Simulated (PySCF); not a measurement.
# How exact exchange moves a shielding

Molecule: SMILES [PH3+][BH2-]Br, BBrH$_{5}$P.

Atom-mapped SMILES (the numbers label the heavy atoms): `[PH3+:1][BH2-:2][Br:3]`; H(Xn) means a hydrogen on atom n.

GIAO shieldings (ppm, equivalent atoms averaged) in PySCF 2.14 on the PBE0-D3(BJ)/def2-SVP geometry, basis pcSseg-2, gas phase, non-relativistic:

| functional | exact exchange (%) | σ(B2) | σ(Br3) |
| --- | --- | --- | --- |
| BLYP | 0 | 119.3 | 2711.2 |
| BP86 | 0 | 123.6 | 2738.5 |
| PBE | 0 | 123.9 | 2735.2 |
| B3LYP | 20 | 123.8 | 2778.0 |
| mPW1PW91 | 25 | 128.3 | 2812.6 |
| BHandHLYP | 50 | 129.3 | 2852.9 |
| HF | 100 | 137.8 | 2944.9 |

Question: Fit each shielding as a line in the percentage of exact exchange.

Answer: σ(B2) = 122.3 + 0.15 x (rms 1.7 ppm); σ(Br3) = 2735.1 + 2.19 x (rms 13.4 ppm). The functionals also differ in their semilocal parts, which the line can't hold; Hartree–Fock has no correlation at all.

Question: What does the line predict for PBE0 (25 %), and what does the run give?

Answer: σ(B2): 126.0 predicted, 128.9 computed; σ(Br3): 2789.8 predicted, 2813.3 computed ppm.

Timing: 8 timed runs behind this (inputs of 8 atoms) took 9.5 to 21 s of wall time each (median 14 s), on one thread of Arm Neoverse V1. Among them: HF/pcSseg-2 NMR shielding, 9.5 s; BLYP/pcSseg-2 NMR shielding, 21 s. The times give a sense of scale, and aren't a controlled comparison. The hosts were shared, so the times are rough.
